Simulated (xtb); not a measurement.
xtb input (GFN2-xTB):

```bash
xtb mol.xyz --gfn 2 --sp --chrg -1 --uhf 0
```
mol.xyz:
```
3

Ta     0.11608780    -0.09413614     0.11378405
O      0.50721003     0.63472421    -1.40720343
O     -1.56651118     0.22426804     0.36892397
```

End of the output:

```
         :::::::::::::::::::::::::::::::::::::::::::::::::::::
         ::                     SUMMARY                     ::
         :::::::::::::::::::::::::::::::::::::::::::::::::::::
         :: total energy             -10.261276145500 Eh    ::
         :: gradient norm              0.041162625607 Eh/a0 ::
         :: HOMO-LUMO gap              1.794867759934 eV    ::
         ::.................................................::
         :: SCC energy               -10.294569422996 Eh    ::
         :: -> isotropic ES            0.236456610843 Eh    ::
         :: -> anisotropic ES          0.007276843516 Eh    ::
         :: -> anisotropic XC          0.000209902924 Eh    ::
         :: -> dispersion             -0.001593883870 Eh    ::
         :: repulsion energy           0.033293277496 Eh    ::
         :: add. restraining           0.000000000000 Eh    ::
         :: total charge              -1.000000000000 e     ::
         :::::::::::::::::::::::::::::::::::::::::::::::::::::

           -------------------------------------------------
          |                Property Printout                |
           -------------------------------------------------

    * Orbital Energies and Occupations

         #    Occupation            Energy/Eh            Energy/eV
      -------------------------------------------------------------
         1        2.0000           -0.4130165             -11.2388
         2        2.0000           -0.3900408             -10.6136
         3        2.0000           -0.2273050              -6.1853
         4        2.0000           -0.1871252              -5.0919
         5        2.0000           -0.1784904              -4.8570
         6        2.0000           -0.1725922              -4.6965
         7        2.0000           -0.1617483              -4.4014
         8        2.0000           -0.1523106              -4.1446
         9        2.0000           -0.1080129              -2.9392 (HOMO)
        10                         -0.0420527              -1.1443 (LUMO)
        11                         -0.0283743              -0.7721
Note: The following floating-point exceptions are signalling: IEEE_DENORMAL
normal termination of xtb
        12                          0.0081568               0.2220
        13                          0.0676200               1.8400
        14                          0.1329225               3.6170
        15                          0.3459944               9.4150
        16                          0.5869283              15.9711
        17                          0.7673838              20.8816
      -------------------------------------------------------------
                  HL-Gap            0.0659602 Eh            1.7949 eV
             Fermi-level           -0.0750328 Eh           -2.0417 eV

     #   Z          covCN         q      C6AA      α(0)
     1  73 Ta       1.445     0.302   598.511    61.017
     2   8 O        0.722    -0.651    27.491     7.026
     3   8 O        0.722    -0.651    27.491     7.026

 Mol. C6AA /au·bohr⁶  :       1168.915844
 Mol. C8AA /au·bohr⁸  :     136437.213601
 Mol. α(0) /au        :         75.068343

Wiberg/Mayer (AO) data.
largest (>0.10) Wiberg bond orders for each atom

 ---------------------------------------------------------------------------
     #   Z sym  total        # sym  WBO       # sym  WBO       # sym  WBO
 ---------------------------------------------------------------------------
     1  73 Ta   4.228 --     2 O    2.114     3 O    2.114
     2   8 O    2.195 --     1 Ta   2.114
     3   8 O    2.195 --     1 Ta   2.114
 ---------------------------------------------------------------------------

Topologies differ in total number of bonds
Writing topology from bond orders to xtbtopo.mol

molecular dipole:
                 x           y           z       tot (Debye)
 q only:        1.370      -1.111       1.343
   full:        2.181      -1.769       2.138       8.970
molecular quadrupole (traceless):
                xx          xy          yy          xz          yz          zz
 q only:       -3.314       0.085       4.554       4.527       2.810      -1.240
  q+dip:       -3.199      -0.416       4.371       5.081       2.288      -1.172
   full:       -2.206      -1.259       2.966       4.893       0.751      -0.760

           -------------------------------------------------
          | TOTAL ENERGY              -10.261276145500 Eh   |
          | GRADIENT NORM               0.041162625607 Eh/α |
          | HOMO-LUMO GAP               1.794867759934 eV   |
           -------------------------------------------------

------------------------------------------------------------------------
------------------------------------------------------------------------
 total:
 SCF:
```

This state (charge -1, singlet) is run at the relaxed geometry of the species with charge 0 and multiplicity 2.
